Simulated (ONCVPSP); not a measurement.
# Pseudopotential generation for Np: ONCV, LDA (Perdew-Zunger), fully relativistic.

ONCVPSP 4.0.1 input, shortened (lines: element, Z, core and valence counts, functional; n l f; lmax; l rc ep ncon nbas qcut; lloc lpopt rc5 dvloc0; l nproj debl; icmod fcfact rcfact), LDA (Perdew-Zunger), fully relativistic:

```
  Np 93.00   13    5        3      upf
    1    0    2.00
    2    0    2.00
    2    1    6.00
    3    0    2.00
    3    1    6.00
    3    2   10.00
    4    0    2.00
    4    1    6.00
    4    2   10.00
    4    3   14.00
    5    0    2.00
    5    1    6.00
    5    2   10.00
    5    3    4.00
    6    0    2.00
    6    1    6.00
    6    2    1.00
    7    0    2.00
    3
    0    1.85    0.00    4    8    5.80
    1    2.15    0.00    4    7    6.60
    2    2.65    0.00    4    7    3.20
    3    1.65    0.00    3    8    9.70
    4    5    1.40    6.00
    0    3    3.90
    1    3    0.90
    2    1    4.00
    3    2    2.70
    2    0.75    0.70
```

Open shells are filled in proportion to 2j + 1.

All-electron outer shells of the reference configuration (LDA (Perdew-Zunger), scalar-relativistic, ld1.x):

| shell | level (eV) | outermost node (bohr) | outermost maximum (bohr) |
| --- | --- | --- | --- |
| 5d | -104.67 | 0.42 | 0.78 |
| 6s | -50.18 | 0.76 | 1.31 |
| 6p | -24.13 | 0.87 | 1.58 |
| 7s | -4.48 | 1.71 | 3.38 |
| 5f | -4.41 | 0.43 | 1.02 |
| 6d | -2.42 | 1.05 | 2.38 |

(1) Is a potential produced?

## Answers

(1) No. ONCVPSP 4.0.1 stopped with "ERROR pspot: first pseudo wave function has node, program will stop": the optimised pseudo-wave of the first projector has a node, so the radial equation cannot be inverted for a potential. It happened in the s channel.

The ONCVPSP run behind this lasted 0.35 s of wall time on one thread (processor not recorded).
